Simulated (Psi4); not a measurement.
H₃Ge, charge +1, singlet, at a GFN2-xTB geometry (a state made from the parent by changing its charge), with bond 3-1 at 1.3 times its length. Base run: Psi4 with PBE0/def2-SVP.

Input for Psi4:
```
memory 2 GB

molecule mol {
1 1
Ge    0.000000   -0.000000    0.000000
H    -0.889712   -1.248412    0.024279
H    -0.826970    1.813482    0.010147
H     1.525843   -0.146574   -0.032085
}

set {
  basis def2-svp
  reference rks
}

energy('pbe0')
print_variables()
```

Variants of this job, named by their change:

```csv
change,ΔE vs base (mEh),SCF cycles,grid points,basis functions
base,0.000,8,87328,47
basis_guess = sto-3g,0.000,8,87328,47
dft_radial_scheme = mura,-0.003,8,88055,47
dft_spherical_points = 110,0.038,8,31769,47
dft_radial_scheme = multiexp,0.620,8,90371,47
ints_tolerance = 1e-8,0.000,8,87328,47
guess = gwh,0.000,9,87328,47
dft_spherical_points = 434,0.000,8,125075,47
dft_spherical_points = 590,0.000,8,169997,47
scf_type = direct,0.085,10,87328,47
dft_pruning_scheme = robust,-0.001,8,60106,47
dft_radial_points = 35,?,8,41280,47
scf_type = disk_df,0.000,8,87328,47
```

Question: Some entries are withheld; supply them.

Answer: 
- dft_radial_points = 35, ΔE vs base (mEh): -18.280
